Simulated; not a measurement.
A set of 12 reactions (bond dissociation), with CCSD(T)/CBS values in kJ/mol:

| reaction | ΔE |
| --- | --- |
| `CC[SiH](N)F` → `[CH3]`• + `[CH2][SiH](N)F`• | 387.3 |
| `F[SiH](Cl)[SiH2]Cl` → Cl• + `F[SiH][SiH2]Cl`• | 478.4 |
| `[OH][GaH][O][SiH3]` → `[SiH3][O][GaH]`• + `[OH]`• | 477.5 |
| `C[SiH2][SiH](C)F` → `[CH3]`• + `C[SiH](F)[SiH2]`• | 374.6 |
| `O[SiH](O)[SiH](O)F` → `[OH]`• + `O[SiH][SiH](O)F`• | 553.7 |
| `C[SiH](N)CO` → `[CH2]O`• + `C[SiH]N`• | 357.0 |
| `CC[SiH](N)F` → F• + `CC[SiH]N`• | 683.2 |
| `F[CH2][In]([SH])[Cl]` → `[CH2]F`• + `[SH][In][Cl]`• | 246.4 |
| `F[SiH](Cl)[SiH2]Cl` → F• + `Cl[SiH][SiH2]Cl`• | 639.6 |
| `O=C(O)[CH2][GaH2]` → `[CH2]C(=O)O`• + `[GaH2]`• | 339.8 |
| `NC[O][GaH2]` → `[CH2]N`• + `[O][GaH2]`• | 403.9 |
| `O[SiH](O)[SiH](O)F` → F• + `O[SiH][SiH](O)O`• | 662.7 |

Isolated molecules relaxed with PBE0-D4/def2-TZVP; ΔE leaves out vibrations. CCSD(T)/CBS is the MP2 limit (def2-TZVPP, def2-QZVPP) plus CCSD(T) − MP2 in def2-TZVPP, frozen cores. This one scheme is used for every species, atoms too. DFT in def2-TZVPP. B3LYP here is the variant with VWN-RPA as its local correlation; programs differ in this. Open shells (•) are unrestricted, without spin–orbit coupling. Spin–orbit coupling would lower the free atoms: a little for Cl, F. def2 core potentials past Kr. Bonds to Ga, In are less sure, by a few kJ/mol each and by 10 to 20 or more in all where they break to atoms, as the def2 sets lack core-valence functions. Scalar relativity is left out up to krypton. One conformer a species, not always the lowest. Close contacts that the SMILES don't draw, and that count in the energies: Ga···O 2.50 Å in `O=C(O)[CH2][GaH2]`.

(1) Give the mean, mean absolute and largest difference (level minus CCSD(T)/CBS, kJ/mol) for: PBE-D4, r2SCAN-D4, PBE0-D4, B3LYP-D4, ωB97X-V, B2PLYP, PBE, B3LYP, HF/def2-TZVPP, MP2/def2-TZVPP, SCS-MP2/def2-TZVPP, CCSD/def2-TZVPP, MP2/def2-QZVPP, MP2/CBS(def2). (An estimate is asked.)

The largest T1 diagnostic in the set is 0.019, for `[O][GaH2]`• (customary mark 0.045).

CCSD(T)/CBS is a level of theory with its own doubt, and the functionals carry their triple-zeta basis error, so these figures describe this set and don't rank the functionals.

Results:

(1) Computed: 
| level | mean | mean absolute | largest |
| --- | --- | --- | --- |
| PBE-D4 | -18.5 | 18.7 | -27.9 |
| r2SCAN-D4 | -30.4 | 30.4 | -39.7 |
| PBE0-D4 | -24.1 | 24.1 | -34.2 |
| B3LYP-D4 | -28.3 | 28.3 | -40.0 |
| ωB97X-V | -6.7 | 8.4 | -15.1 |
| B2PLYP | -21.3 | 21.3 | -32.3 |
| PBE | -24.2 | 24.2 | -37.4 |
| B3LYP | -37.4 | 37.4 | -55.4 |
| HF/def2-TZVPP | -141.8 | 141.8 | -166.2 |
| MP2/def2-TZVPP | 12.1 | 12.1 | 29.8 |
| SCS-MP2/def2-TZVPP | 1.9 | 3.3 | 14.1 |
| CCSD/def2-TZVPP | -23.8 | 23.8 | -29.6 |
| MP2/def2-QZVPP | 20.2 | 20.2 | 35.4 |
| MP2/CBS(def2) | 26.1 | 26.1 | 40.1 |

Wall times of runs on species here (2 to 14 atoms): PBE-D4/def2-TZVPP single point (27 runs), 0.45 to 7.5 s each on 2 to 4 threads; B3LYP-D4/def2-TZVPP single point (27 runs), 0.36 to 12 s each on 2 to 4 threads; wB97X-V/def2-TZVPP single point (27 runs), 0.86 to 22 s each on 2 to 4 threads; CCSD(T)/def2-QZVPP single point (6 runs), 2.7 to 32 s each on 2 threads, plus one NVIDIA H100 GPU for 2 of the runs; PBE0-D4/def2-TZVP relaxation (27 runs), 1.4 to 85 s each on 2 to 4 threads, plus one NVIDIA H100 GPU for 2 of the runs; PBE0-D4/def2-TZVP vibrational analysis (23 runs), 2.7 s to 4.7 min each on 2 to 4 threads. They ran on various AMD EPYC, Arm Neoverse and Intel Xeon processors (where recorded). Some hosts and some GPUs were shared with other jobs. The program was a development build.
